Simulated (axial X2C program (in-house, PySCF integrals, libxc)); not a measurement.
## Cm: configurations by level of theory

Calculated with an in-house all-electron X2C program for linear molecules (integrals from PySCF), basis dyall-v3z (cores contracted in-house), spin-free (one-electron X2C) and two-component (2c, atomic mean-field Coulomb and Gaunt terms). Energies in eV from the lowest row of each column (rows without correlated energies are left out; n/a marks j-coupled starts, which PBE0 does not hold); electrons by l are Mulliken totals of the Hartree–Fock solution, and PBE0 can relax to another configuration under the same block occupation. Coupled cluster uses truncated natural virtuals with an MP2 remainder. Frozen shells in the correlated columns: 5 s, 4 p, 3 d, 1 f.

Spin-free determinants:

```json
{"electrons by l": "s14 p30 d31 f21", "M_S, M_L": "4, 0", "HF": "0.01", "MP2": "0.00", "PBE0": "0.00"}
{"electrons by l": "s14 p30 d31 f21", "M_S, M_L": "4, 1", "HF": "0.07", "MP2": "0.02", "PBE0": "0.05"}
{"electrons by l": "s13.9 p30 d31 f21", "M_S, M_L": "4, 2", "HF": "0.00", "MP2": "0.02", "PBE0": "0.07"}
{"electrons by l": "s14 p30 d30 f22", "M_S, M_L": "3, 0", "HF": "2.78", "MP2": "0.37", "PBE0": "0.11"}
{"electrons by l": "s14 p30 d30 f22", "M_S, M_L": "3, 3", "HF": "2.79", "MP2": "0.37", "PBE0": "0.33"}
{"electrons by l": "s14 p30 d30 f22", "M_S, M_L": "3, 1", "HF": "2.83", "MP2": "0.39", "PBE0": "0.15"}
{"electrons by l": "s14 p30 d30 f22", "M_S, M_L": "3, 2", "HF": "2.87", "MP2": "0.42", "PBE0": "0.16"}
{"electrons by l": "s13 p30 d32 f21", "M_S, M_L": "5, 3", "HF": "0.55", "MP2": "1.25", "PBE0": "1.09"}
```

Two-component determinants:

```
     electrons by l  2M_J    HF   MP2  PBE0
s13.9 p30 d31.1 f21     4  0.00  0.00  0.00
    s14 p30 d31 f21     6  0.15  0.06  0.07
    s14 p30 d31 f21     8  0.16  0.15  0.13
    s14 p30 d30 f22    12  2.54  0.18  0.04
s13.9 p30 d31.1 f21    10  0.26  0.31  0.29
    s14 p30 d30 f22    10  2.78  0.39  0.05
  s13.9 p30 d31 f21    12  0.35  0.49  0.47
    s14 p30 d30 f22     8  2.89  0.51  0.20
```

Tabulated ground level (NIST Atomic Spectra Database): J = 2; in such heavy atoms levels mix terms and configurations.

Spin-free rows of one term, and 2c rows of one J level, should be degenerate; broken spherical symmetry, the missing current term of PBE0 and determinants that mix terms or J levels spread them. The search is wide but not exhaustive and can miss a configuration; gaps between s and d configurations can be off by some tenths of an eV with this basis and core.

The run took 4.5 min on 1 thread of Arm Neoverse V2, with other jobs on the host.
